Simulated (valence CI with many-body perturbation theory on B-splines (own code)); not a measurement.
Energy levels of Ds77+

Computed by configuration interaction combined with many-body perturbation theory (CI+MBPT): five valence electrons over a frozen Dirac-Fock core [Ar] 3d10, a basis of 9 s, 9 p, 8 d, 6 f, 3 g, 1 h functions for each j, with the one-electron correlation potential Σ1 (screened to all orders), the two-electron term Σ2, the three-electron term Σ3, Breit, model QED; selected single and double excitations, second order for the rest (own B-spline code, finite nucleus).

The last digits are not significant, and no measured levels were compared; by estimate large intervals hold to a few tenths of a per cent, small ones and those within an open d or f shell to about a per cent. Among the levels kept, up to 600 cm⁻¹ of a level comes from second order outside the variational space, and about a tenth of that is noise between levels of different J, which matters for small intervals.

Levels 46 to 62 of 62, with energies above the lowest level, (4s^2 4p1/2^2 4p3/2) J=3/2. "Leading %" is the weight of the configuration and term that name the level; weights of strongly mixed levels are sums over their largest components and can fall short. In the jj column 3d3/2^4 stands for four electrons in 3d with j = 3/2. Lifetimes count E1, E2, E3, M1 and M2 decay at the calculated energies, and are blank where another channel may lead or the interval is too uncertain; long ones can be off by a factor of two.

| No. | Configuration | Term | J | E (Ry) | Leading % | Lifetime | g | Second component | Leading jj |
| --- | --- | --- | --- | --- | --- | --- | --- | --- | --- |
| 46 | 4s2 4p 4d2 | 2D° | 5/2 | 116.75 | 21 | 399 fs | 1.028 | 18 % 4s2 4p 4d2 4F° | 4s^2 4p1/2 4d3/2 4d5/2 (86 %) |
| 47 | 4s2 4p 4d2 | 2H° | 9/2 | 116.78 | 43 | 2.16 ps | 0.990 | 23 % 4s2 4p 4d2 2G° | 4s^2 4p1/2 4d3/2 4d5/2 (75 %) |
| 48 | 4s2 4p 4d2 | 4D° | 3/2 | 117.16 | 40 | 390 fs | 1.124 | 18 % 4s2 4p 4d2 2D° | 4s^2 4p1/2 4d3/2 4d5/2 (94 %) |
| 49 | 4s2 4p 4d2 | 4P° | 1/2 | 117.37 | 49 | 415 fs | 1.773 | 28 % 4s2 4p 4d2 4D° | 4s^2 4p1/2 4d3/2 4d5/2 (99 %) |
| 50 | 4s2 4p2 4f | 4G° | 5/2 | 118.47 | 40 | 396 fs | 0.920 | 23 % 4s2 4p2 4f 2D° | 4s^2 4p1/2 4p3/2 4f5/2 (84 %) |
| 51 | 4s2 4p2 4f | 2G° | 7/2 | 118.47 | 46 | 326 fs | 0.937 | 36 % 4s2 4p2 4f 4G° | 4s^2 4p1/2 4p3/2 4f5/2 (84 %) |
| 52 | 4s2 4p2 4f | 2F° | 7/2 | 118.61 | 17 | 40.7 fs | 1.075 | 16 % 4s2 4p2 4f 2G° | 4s^2 4p1/2 4p3/2 4f5/2 (52 %) |
| 53 | 4s2 4p2 4f | 4F° | 3/2 | 118.65 | 70 | 498 fs | 0.566 | 14 % 4s2 4p2 4f 2D° | 4s^2 4p1/2 4p3/2 4f5/2 (96 %) |
| 54 | 4s2 4p2 4f | 2F° | 5/2 | 118.81 | 36 | 49.7 fs | 1.015 | 9 % 4s2 4p2 4f 4F° | 4s^2 4p1/2 4p3/2 4f5/2 (60 %) |
| 55 | 4s2 4p2 4f | 2D° | 3/2 | 119.60 | 40 | 70.5 fs | 1.015 | 18 % 4s2 4p2 4f 4D° | 4s^2 4p1/2 4p3/2 4f5/2 (71 %) |
| 56 | 4s2 4p2 4f | 2H° | 9/2 | 119.77 | 40 | 293 fs | 1.010 | 18 % 4s2 4p2 4f 4G° | 4s^2 4p1/2 4p3/2 4f5/2 (72 %) |
| 57 | 4s 4p2 4d2 | 4F | 3/2 | 119.77 | 44 | 3.79 ps | 0.506 | 23 % 4s 4p2 4d2 6G | 4s 4p1/2^2 4d3/2^2 (99 %) |
| 58 | 4s2 4p2 4f | 2F° | 5/2 | 119.99 | 21 | 32.3 fs | 1.087 | 11 % 4s2 4p 4d2 4F° | 4s^2 4p1/2 4d3/2 4d5/2 (52 %) |
| 59 | 4s2 4p2 4f | 2P° | 1/2 | 120.06 | 64 | 664 fs | 0.429 | 35 % 4s2 4p2 4f 4D° | 4s^2 4p1/2 4p3/2 4f5/2 (99 %) |
| 60 | 4s2 4p 4d2 | 2P° | 3/2 | 120.10 | 20 | 26.6 fs | 1.245 | 13 % 4s2 4p2 4f 2D° | 4s^2 4p1/2 4d3/2 4d5/2 (69 %) |
| 61 | 4s 4p2 4d2 | 4F | 5/2 | 120.50 | 22 | 3.29 ps | 1.040 | 10 % 4s 4p2 4d2 2F | 4s 4p1/2^2 4d3/2^2 (99 %) |
| 62 | 4s2 4p 4d2 | 2F° | 7/2 | 120.74 | 19 | 42.6 fs | 1.123 | 14 % 4s2 4p 4d2 2G° | 4s^2 4p1/2 4d3/2 4d5/2 (45 %) |

Where two levels of one J and parity lie close, their mixing, g and order are uncertain.

Cost: the calculation behind this took 4.2 min on one thread of Arm Neoverse V1. The host was shared with other jobs.
